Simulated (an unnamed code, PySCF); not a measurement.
Molecule: B2O2, net charge 0, triplet state. 
Coordinates optimised at B3LYP-D3(BJ)/def2-TZVP (unnamed code):
```
B
O 1 1.2056
B 1 1.6864 2 170.85
O 3 1.3454 1 114.95 2 -180.00
```
Charge 0, spin multiplicity 3.

Total electronic energies in hartree. Frozen core in correlated methods unless marked; unrestricted references for open shells; no spin-orbit coupling. No relativistic terms. CBS(X,Y): correlation extrapolated as X^-3; Hartree-Fock from the larger set. The bracket is a focal-point correction in the basis named.

| level | program | energy (Eh) |
|---|---|---|
| HF/cc-pVDZ | unnamed code | -199.07525 |
| HF-D4/def2-TZVPD | PySCF + dftd4 | -199.14933 |
| RI-HF/cc-pVTZ | unnamed code | -199.13246 |
| RI-HF/cc-pVQZ | unnamed code | -199.14675 |
| PBE-D3(BJ)/def2-TZVPD | unnamed code + dftd3 | -199.91601 |
| BP86-D3(BJ)/def2-TZVPD | PySCF + dftd3 | -200.14158 |
| PBE0/6-31G* | unnamed code | -199.82922 |
| PBE0/def2-TZVPD | unnamed code | -199.91045 |
| TPSSh/def2-TZVPD | PySCF | -200.14994 |
| r2SCAN0-D4/def2-TZVPD | unnamed code + dftd4 | -200.01244 |
| LC-wPBE-D4/def2-TZVPD | unnamed code + dftd4 | -199.99512 |
| wB97M-V/def2-TZVPD | unnamed code | -200.08261 |
| B2GP-PLYP-D3(BJ)/def2-TZVPD | unnamed code + dftd3 | -199.96311 |
| PBE-QIDH/def2-TZVPD | unnamed code | -199.87260 |
| MP2/STO-3G | unnamed code | -196.57403 |
| SCS-MP2/6-31G* | unnamed code | -199.48685 |
| SCS-MP2/aug-cc-pVDZ | unnamed code | -199.53939 |
| SCS-MP2/cc-pVDZ | unnamed code | -199.51032 |
| CCSD/STO-3G | unnamed code | -196.59581 |
| CCSD/cc-pwCVTZ | unnamed code | -199.73034 |
| CCSD(T)/cc-pVDZ | unnamed code | -199.56531 |
| CCSD(T)/cc-pVTZ | unnamed code | -199.74383 |
| RI-MP2/CBS(aug-cc-pVTZ,aug-cc-pVQZ)+[CCSD(T)-MP2]/aug-cc-pVTZ | unnamed code | -199.8377 |

Totals of different functionals don't rank their quality; only differences between species are comparable.
